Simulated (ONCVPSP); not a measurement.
# Configuration tests for Pa (ONCV)

ONCVPSP 4.0.1 input, shortened (lines: element, Z, core and valence counts, functional; n l f; lmax; l rc ep ncon nbas qcut; lloc lpopt rc5 dvloc0; l nproj debl; icmod fcfact rcfact), PBE, fully relativistic:

```
  Pa 91.00   12    6        4      upf
    1    0    2.00
    2    0    2.00
    2    1    6.00
    3    0    2.00
    3    1    6.00
    3    2   10.00
    4    0    2.00
    4    1    6.00
    4    2   10.00
    4    3   14.00
    5    0    2.00
    5    1    6.00
    5    2   10.00
    5    3    2.00
    6    0    2.00
    6    1    6.00
    6    2    1.00
    7    0    2.00
    3
    0    2.85    0.00    4    9    3.40
    1    1.95    0.00    4    8    3.40
    2    1.20    0.00    4    8   14.40
    3    2.05    0.00    5   10    9.40
    4    5    1.05    0.00
    0    2    3.40
    1    1    2.50
    2    3    1.50
    3    2    1.30
    0    0.00    0.00
```

Open shells are filled in proportion to 2j + 1.

Energies are relative to the spin-unpolarised reference configuration 5d10 5f2 6s2 6p6 6d1 7s2; without spin polarisation the order of configurations can differ from experiment. Not all tests gave a result: 1 of 4 tests not solved or not reliable.

```
   valence configuration  charge  ΔE all-electron (eV)  error AE − PS (meV)
5d10 5f2 6s2 6p6 6d1 7s1      +1                 6.597                 -0.5
5d10 5f2 6s2 6p6 6d1 7s0      +2                18.421                 -5.1
5d10 5f2 6s2 6p6 6d2 7s0      +1                 8.001                 -8.6
```

Levels in the configuration 5d10 5f2 6s2 6p6 6d2 7s0:

| level | all-electron (eV) | pseudo (eV) |
| --- | --- | --- |
| 5d j=5/2 | -94.373 | -94.503 |
| 5d j=3/2 | -101.781 | -101.919 |
| 5f j=7/2 | -6.705 | -6.727 |
| 5f j=5/2 | -7.401 | -7.426 |
| 6s j=1/2 | -50.162 | -50.237 |
| 6p j=3/2 | -25.202 | -25.198 |
| 6p j=1/2 | -33.286 | -33.302 |
| 6d j=5/2 | -6.853 | -6.850 |
| 6d j=3/2 | -7.368 | -7.364 |

Note: ghosts flagged at negative energy: s at -253.2 eV, p3/2 at -185.8 eV, p1/2 at -148.2 eV; GHOST(+) flags only above 600 eV. A true bound ghost makes a file unfit for plane-wave use.

Timing: the ONCVPSP run behind this needed 8.4 s (wall time) on one thread (processor not recorded).
